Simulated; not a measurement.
## Reading a saddle point

A first-order saddle point of BH₂Cl₃, singlet, PBE0-D4/def2-TZVP, with one imaginary mode of 890i cm⁻¹:

```xyz
6
angstrom
B -0.2252 -0.1755 -0.2288
H 0.5668 0.7253 -0.7052
Cl 0.2588 -1.7664 -0.8019
Cl -1.8925 0.3761 -0.3276
H 0.7923 0.7197 0.3426
Cl 0.4996 0.1207 1.7209
```

Program: an electronic-structure code. Basis: def2-TZVPP and def2-QZVPP. Cores are frozen in the correlated methods. Extrapolation: Hartree–Fock as exp(−7.88 √X), correlation as X^−2.97.

Task: Which contacts change along the imaginary mode, and what lies on either side? (Judge from chemistry; the calculation decides.)

Result: The calculation gives: The step is BHCl₂ ([Cl][BH][Cl]) + HCl → BCl₃ ([Cl][B]([Cl])[Cl]) + H₂, with the molecules in contact on both sides. Shortening one way: B1–Cl6, H2–H5; lengthening the same way: B1–H2, H5–Cl6.
```json
{"pair": "B1–Cl6", "one side (Å)": "3.35", "saddle (Å)": "2.10", "other side (Å)": "1.74"}
{"pair": "H2–H5", "one side (Å)": "3.25", "saddle (Å)": "1.07", "other side (Å)": "0.75"}
{"pair": "B1–H2", "one side (Å)": "1.19", "saddle (Å)": "1.29", "other side (Å)": "3.26"}
{"pair": "H5–Cl6", "one side (Å)": "1.28", "saddle (Å)": "1.53", "other side (Å)": "3.46"}
```

Task: Which side is lower, and how far does the saddle lie above each? (To be estimated.)

Result: Computed: The side with B1–Cl6, H2–H5 short is lower by 0.508 eV; the saddle lies 1.695 eV above it and 1.187 eV above the other (CCSD(T) at an estimated basis limit (MP2 extrapolated from triple and quadruple zeta, plus CCSD(T) − MP2 in triple zeta); electronic energies).

The T1 diagnostic stays at or below 0.012. The start structure is not quite a true minimum (one mode of 59i cm⁻¹).

Labels in which every atom is bracketed show which atoms are joined, not bond orders.

For scale, one of the runs: CCSD(T)/def2-TZVPP, 185 basis functions, launched by `dft run in.yaml --threads 2 --pin off --events-out ev --progress --plain --max-ram 4352MiB`. Hardware: 2 CPU threads of an Arm Neoverse V2, shared host. Wall time 43 s; peak host memory 1.7 GiB.
